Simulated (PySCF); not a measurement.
Highest harmonic wavenumber (cm⁻¹) of eight halogen compounds: PBE-D3(BJ) beside PBE0-D3(BJ), computed with PySCF for isolated molecules in the bases named; differences from unrounded values. The eight are the first of their class met in an unordered collection, after screening for sound electronic states; none was chosen by its value. Each level has its own optimised geometry.

| molecule | basis | PBE0-D3(BJ) | PBE-D3(BJ) | difference |
|---|---|---|---|---|
| C₃H₅Cl, SMILES C=C(C)Cl | def2-SVP | 3292 | (withheld) | (withheld) |
| (3E)-2-fluoropenta-1,3-diene (C₅H₇F), SMILES C/C=C/C(=C)F | def2-SVP | 3314 | 3221 | -92 |
| (3R,4R)-3,4-difluorocyclobutene (C4H4F2), SMILES F[C@@H]1C=C[C@H]1F | def2-SVP | 3256 | 3160 | -96 |
| C₅H₄F₂O, SMILES C=C1OC=C(F)[C@H]1F | def2-SVP | 3310 | 3218 | -92 |
| C5H6F2, SMILES FC(F)[C@H]1C=CC1 | def2-SVP | 3240 | (withheld) | (withheld) |
| 1,1-difluorobuta-1,2-diene (C4H4F2), SMILES CC=C=C(F)F | def2-SVP | 3183 | (withheld) | (withheld) |
| C6H5F, SMILES F/C=C\C(=C)C#C | def2-SVP | 3491 | 3409 | -82 |
| C₅H₃Cl, SMILES C(#C)C=C=CCl | def2-SVP | 3489 | 3406 | -82 |

**Question.** Fill in the missing entries. (An estimate is asked for; the answer gives what the named calculation found.)

**Answer.** 
- C5H6F2, SMILES FC(F)[C@H]1C=CC1, PBE-D3(BJ): 3144
- C5H6F2, SMILES FC(F)[C@H]1C=CC1, difference: -96
- C₃H₅Cl, SMILES C=C(C)Cl, PBE-D3(BJ): 3200
- C₃H₅Cl, SMILES C=C(C)Cl, difference: -92
- 1,1-difluorobuta-1,2-diene (C4H4F2), SMILES CC=C=C(F)F, PBE-D3(BJ): 3091
- 1,1-difluorobuta-1,2-diene (C4H4F2), SMILES CC=C=C(F)F, difference: -92

PBE-D3(BJ) lies below PBE0-D3(BJ) in 8 and above it in 0 of the eight; the mean signed difference is -90 and the largest -96 cm⁻¹.
